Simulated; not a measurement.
Born–Oppenheimer molecular dynamics of ClGe3H7 (11 atoms, charge 0, multiplicity 1). It starts from a relaxed structure.

Level of theory: RKS PBE/def2-SVP.

```json
{"ensemble": "NVE (velocity Verlet)", "time step": "0.25 fs", "steps asked": "100", "starting velocities drawn for": "700 K", "masses": "H 2.014 u", "seed": "533930"}
```

Frames 0.25 fs apart, positions in Å, forces in eV/Å.

Velocities at 17.5 fs (Å/ps):

```
Ge -1.94 3.00 -0.42
Cl -1.41 1.11 -1.55
H -2.78 -0.16 -0.01
Ge 2.87 0.90 0.93
H 1.11 -6.18 -10.74
H -6.80 -4.07 13.61
H -1.83 1.12 6.19
Ge 0.02 -3.90 0.00
H 15.73 -19.54 8.35
H -19.36 0.02 2.90
H 4.56 9.40 -11.58
```

```xyz
11
Properties=species:S:1:pos:R:3:forces:R:3 time_fs=17.5 energy_less_start_eV=0.475 T=291
Ge -0.052 0.087 -0.143 1.30 -1.55 -0.83
Cl 0.051 -0.123 1.999 -0.15 -0.02 0.93
H 1.502 0.196 -0.490 -0.49 -0.16 -0.12
Ge -1.181 2.066 -0.613 -1.25 0.72 -0.80
H -2.578 1.671 0.007 0.05 0.31 -0.51
H -0.753 3.291 0.149 0.44 0.53 0.57
H -1.139 2.576 -2.134 -0.27 -0.54 0.63
Ge -1.050 -2.143 -0.929 0.45 0.38 0.60
H -2.359 -2.465 -0.028 0.88 0.07 -0.61
H -1.354 -2.047 -2.451 -0.17 -0.06 0.07
H 0.190 -3.152 -0.773 -0.79 0.32 0.08
11
Properties=species:S:1:pos:R:3:forces:R:3 time_fs=17.75 energy_less_start_eV=0.473 T=294
Ge -0.052 0.088 -0.143 1.30 -1.57 -0.83
Cl 0.050 -0.123 1.998 -0.15 -0.02 0.93
H 1.501 0.196 -0.490 -0.49 -0.16 -0.12
Ge -1.180 2.066 -0.613 -1.26 0.73 -0.79
H -2.578 1.670 0.004 0.05 0.31 -0.51
H -0.755 3.291 0.152 0.44 0.53 0.57
H -1.139 2.577 -2.133 -0.27 -0.53 0.62
Ge -1.050 -2.144 -0.929 0.45 0.40 0.59
H -2.355 -2.469 -0.026 0.87 0.07 -0.61
H -1.359 -2.047 -2.450 -0.17 -0.06 0.07
H 0.191 -3.149 -0.775 -0.77 0.30 0.08
11
Properties=species:S:1:pos:R:3:forces:R:3 time_fs=18 energy_less_start_eV=0.469 T=297
Ge -0.053 0.089 -0.143 1.30 -1.59 -0.83
Cl 0.050 -0.122 1.998 -0.15 -0.02 0.94
H 1.500 0.196 -0.490 -0.48 -0.16 -0.12
Ge -1.179 2.067 -0.612 -1.26 0.73 -0.78
H -2.578 1.668 0.002 0.04 0.31 -0.50
H -0.756 3.290 0.156 0.44 0.53 0.56
H -1.140 2.577 -2.131 -0.26 -0.53 0.60
Ge -1.050 -2.145 -0.929 0.45 0.42 0.58
H -2.350 -2.474 -0.024 0.85 0.07 -0.60
H -1.364 -2.047 -2.449 -0.17 -0.06 0.08
H 0.192 -3.147 -0.778 -0.76 0.29 0.08
11
Properties=species:S:1:pos:R:3:forces:R:3 time_fs=18.25 energy_less_start_eV=0.465 T=301
Ge -0.053 0.090 -0.144 1.30 -1.61 -0.84
Cl 0.050 -0.122 1.998 -0.15 -0.02 0.94
H 1.499 0.195 -0.491 -0.47 -0.15 -0.12
Ge -1.179 2.067 -0.612 -1.27 0.74 -0.76
H -2.577 1.667 -0.002 0.04 0.31 -0.50
H -0.758 3.289 0.160 0.43 0.52 0.55
H -1.140 2.577 -2.129 -0.25 -0.52 0.58
Ge -1.050 -2.146 -0.929 0.45 0.45 0.56
H -2.346 -2.479 -0.023 0.83 0.07 -0.58
H -1.369 -2.047 -2.449 -0.16 -0.06 0.08
H 0.193 -3.144 -0.781 -0.74 0.27 0.08
11
Properties=species:S:1:pos:R:3:forces:R:3 time_fs=18.5 energy_less_start_eV=0.459 T=305
Ge -0.053 0.090 -0.144 1.29 -1.63 -0.84
Cl 0.049 -0.122 1.997 -0.15 -0.02 0.94
H 1.498 0.195 -0.491 -0.46 -0.15 -0.13
Ge -1.178 2.067 -0.612 -1.27 0.76 -0.74
H -2.577 1.666 -0.005 0.03 0.30 -0.49
H -0.759 3.289 0.164 0.43 0.51 0.54
H -1.141 2.576 -2.127 -0.25 -0.50 0.56
Ge -1.050 -2.147 -0.929 0.44 0.47 0.54
H -2.341 -2.484 -0.021 0.81 0.07 -0.57
H -1.374 -2.047 -2.448 -0.16 -0.06 0.09
H 0.193 -3.142 -0.784 -0.71 0.25 0.08
11
Properties=species:S:1:pos:R:3:forces:R:3 time_fs=18.75 energy_less_start_eV=0.453 T=311
Ge -0.054 0.091 -0.144 1.28 -1.64 -0.83
Cl 0.049 -0.122 1.997 -0.15 -0.02 0.95
H 1.496 0.195 -0.491 -0.45 -0.15 -0.13
Ge -1.177 2.067 -0.612 -1.27 0.77 -0.71
H -2.577 1.665 -0.008 0.02 0.30 -0.48
H -0.760 3.288 0.168 0.42 0.49 0.53
H -1.142 2.576 -2.124 -0.24 -0.49 0.53
Ge -1.050 -2.148 -0.929 0.44 0.50 0.52
H -2.336 -2.489 -0.020 0.78 0.07 -0.55
H -1.379 -2.047 -2.447 -0.15 -0.07 0.09
H 0.193 -3.139 -0.787 -0.69 0.23 0.08
11
Properties=species:S:1:pos:R:3:forces:R:3 time_fs=19 energy_less_start_eV=0.446 T=317
Ge -0.054 0.092 -0.144 1.27 -1.66 -0.83
Cl 0.049 -0.121 1.997 -0.15 -0.02 0.95
H 1.495 0.195 -0.491 -0.44 -0.15 -0.13
Ge -1.177 2.068 -0.611 -1.27 0.79 -0.68
H -2.576 1.664 -0.011 0.01 0.30 -0.47
H -0.761 3.288 0.172 0.41 0.47 0.51
H -1.143 2.575 -2.122 -0.23 -0.48 0.51
Ge -1.050 -2.149 -0.929 0.44 0.53 0.50
H -2.331 -2.493 -0.019 0.75 0.07 -0.54
H -1.384 -2.047 -2.446 -0.15 -0.07 0.10
H 0.193 -3.136 -0.789 -0.66 0.21 0.08
11
Properties=species:S:1:pos:R:3:forces:R:3 time_fs=19.25 energy_less_start_eV=0.438 T=323
Ge -0.055 0.092 -0.144 1.26 -1.68 -0.83
Cl 0.048 -0.121 1.996 -0.14 -0.02 0.95
H 1.493 0.194 -0.491 -0.42 -0.15 -0.13
Ge -1.176 2.068 -0.611 -1.27 0.82 -0.64
H -2.576 1.663 -0.015 0.01 0.30 -0.46
H -0.762 3.288 0.177 0.40 0.45 0.49
H -1.144 2.575 -2.119 -0.23 -0.46 0.48
Ge -1.050 -2.150 -0.929 0.44 0.56 0.47
H -2.325 -2.498 -0.018 0.72 0.07 -0.52
H -1.389 -2.047 -2.445 -0.14 -0.07 0.10
H 0.193 -3.133 -0.792 -0.63 0.19 0.08
11
Properties=species:S:1:pos:R:3:forces:R:3 time_fs=19.5 energy_less_start_eV=0.430 T=330
Ge -0.055 0.093 -0.144 1.25 -1.70 -0.83
Cl 0.048 -0.121 1.996 -0.14 -0.02 0.95
H 1.492 0.194 -0.492 -0.40 -0.15 -0.14
Ge -1.175 2.068 -0.611 -1.26 0.84 -0.60
H -2.576 1.662 -0.019 -0.01 0.30 -0.45
H -0.763 3.288 0.181 0.39 0.42 0.47
H -1.145 2.574 -2.116 -0.22 -0.45 0.44
Ge -1.050 -2.151 -0.929 0.44 0.60 0.44
H -2.319 -2.503 -0.017 0.69 0.07 -0.49
H -1.394 -2.047 -2.444 -0.14 -0.07 0.11
H 0.192 -3.130 -0.795 -0.60 0.16 0.08
11
Properties=species:S:1:pos:R:3:forces:R:3 time_fs=19.75 energy_less_start_eV=0.422 T=337
Ge -0.056 0.094 -0.144 1.23 -1.71 -0.82
Cl 0.048 -0.121 1.996 -0.14 -0.02 0.96
H 1.490 0.193 -0.492 -0.38 -0.15 -0.14
Ge -1.175 2.068 -0.611 -1.25 0.86 -0.55
H -2.575 1.661 -0.023 -0.02 0.29 -0.44
H -0.763 3.288 0.186 0.38 0.39 0.45
H -1.146 2.573 -2.113 -0.21 -0.43 0.41
Ge -1.050 -2.151 -0.929 0.44 0.63 0.41
H -2.313 -2.508 -0.016 0.65 0.06 -0.47
H -1.399 -2.047 -2.443 -0.13 -0.07 0.11
H 0.192 -3.127 -0.798 -0.56 0.13 0.09
11
Properties=species:S:1:pos:R:3:forces:R:3 time_fs=20 energy_less_start_eV=0.414 T=344
Ge -0.056 0.094 -0.145 1.22 -1.73 -0.82
Cl 0.047 -0.120 1.996 -0.14 -0.02 0.96
H 1.488 0.193 -0.492 -0.36 -0.15 -0.14
Ge -1.174 2.069 -0.611 -1.24 0.89 -0.50
H -2.575 1.660 -0.027 -0.03 0.29 -0.43
H -0.764 3.289 0.191 0.37 0.36 0.42
H -1.147 2.572 -2.110 -0.20 -0.41 0.37
Ge -1.050 -2.152 -0.929 0.44 0.67 0.38
H -2.307 -2.512 -0.016 0.61 0.06 -0.44
H -1.405 -2.047 -2.442 -0.13 -0.07 0.12
H 0.191 -3.124 -0.800 -0.53 0.11 0.09
11
Properties=species:S:1:pos:R:3:forces:R:3 time_fs=20.25 energy_less_start_eV=0.406 T=351
Ge -0.056 0.095 -0.145 1.20 -1.75 -0.82
Cl 0.047 -0.120 1.995 -0.14 -0.02 0.96
H 1.486 0.192 -0.493 -0.34 -0.14 -0.15
Ge -1.173 2.069 -0.611 -1.23 0.92 -0.45
H -2.575 1.660 -0.031 -0.04 0.29 -0.42
H -0.764 3.289 0.196 0.35 0.32 0.39
H -1.148 2.570 -2.107 -0.19 -0.39 0.33
Ge -1.050 -2.153 -0.929 0.44 0.71 0.35
H -2.301 -2.517 -0.015 0.57 0.05 -0.41
H -1.410 -2.048 -2.441 -0.12 -0.07 0.13
H 0.190 -3.121 -0.803 -0.49 0.08 0.09
```

Of the whole run (25 fs, mean temperature of the second half 351 K): The conserved energy stayed within 0.016 meV per atom of its start (net change 0.0075 meV per atom), so the integration is sound. A run of 0.025 ps of so small a system gives no equilibrium averages.

The run took 2.2 min on 4 threads of Intel(R) Xeon(R) Platinum 8488C (Sapphire Rapids), on a shared host, peak memory 0.27 GiB.
